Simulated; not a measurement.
Kinetic energies: the exact non-interacting value of the Kohn-Sham orbitals and orbital-free approximations, in hartree. Species: Zr4+ [Kr]; No2+ [Rn] 5f14; Sr [Kr] 5s2. Calculated with a radial shooting solver on a logarithmic mesh with Libxc functionals: non-relativistic Kohn-Sham, PBE, spin-polarised, spherical densities, point nucleus. Every spin shell is full or empty, so the densities are truly spherical. Functionals are evaluated on that one density, not self-consistently.

functional,Zr4+,No2+,Sr
exact,3535.95,32788.0,3131.29
Thomas-Fermi,3335.7,31393,2950.9
von Weizsacker,1584.8,10692,1425.5
TF + vW,4920.5,42084,4376.4
TF + vW/9,3511.8,32581,3109.3
TF + vW/5,3652.6,33531,3236.0
LC94,3538.5,32801,3133.1
APBEK,3540.9,32806,3135.4
revAPBEK,3548.1,32846,3141.9
Perdew 92,3512.1,32583,3109.6
Thakkar,3518.8,32514,3116.2
Pearson,3500.9,32539,3099.3
LKT,4277.5,37553,3799.4
DePristo-Kress,3534.0,32724,3129.3
Ernzerhof,3523.2,32641,3119.6

Run times: 3 timed runs behind this took 0.25 to 0.5 s of wall time each, on one thread (processor not recorded).
